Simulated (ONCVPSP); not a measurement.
**Configuration tests for aluminium (ONCV)**

| Property | Result |
| --- | --- |
| Element | Al |
| Generator | ONCVPSP 4.0.1 |
| Type | optimised norm-conserving Vanderbilt (ONCV) |
| Functional | PBE |
| Relativity | scalar-relativistic |
| Frozen core | [Ne] |
| Valence charge | 3 |
| Reference configuration | 3s1.75 3p1.25 |
| Partial waves | 3s: rc 1.95 bohr, ncon 5, nbas 8, qcut 2.6 1/bohr, 2 projectors, debl 2.9 Ha; 3p: rc 2.80 bohr, ncon 4, nbas 7, qcut 2.7 1/bohr, 2 projectors, debl 3.8 Ha; d scattering state at 0.39 Ha: rc 2.50 bohr, ncon 4, nbas 8, qcut 4.5 1/bohr, 2 projectors, debl 1.9 Ha |
| Local potential | polynomial inside 1.25 bohr (lpopt 5, dvloc0 0 Ha) |
| Core correction | none |

Energies are relative to the spin-unpolarised reference configuration 3s1.75 3p1.25; without spin polarisation the order of configurations can differ from experiment.

```json
{"valence configuration": "3s2 3p1", "charge": "0", "ΔE all-electron (eV)": "-1.267", "error AE − PS (meV)": "+0.5"}
{"valence configuration": "3s2 3p0", "charge": "+1", "ΔE all-electron (eV)": "4.495", "error AE − PS (meV)": "-3.1"}
{"valence configuration": "3s1 3p0", "charge": "+2", "ΔE all-electron (eV)": "23.720", "error AE − PS (meV)": "+7.6"}
{"valence configuration": "3s0 3p3", "charge": "0", "ΔE all-electron (eV)": "9.184", "error AE − PS (meV)": "+30"}
```

Note: no bound ghost flagged; GHOST(+) flagged for s at 121.3 eV.

Time and hardware: the ONCVPSP run behind this took 2.7 s (wall time) on one thread (processor not recorded).
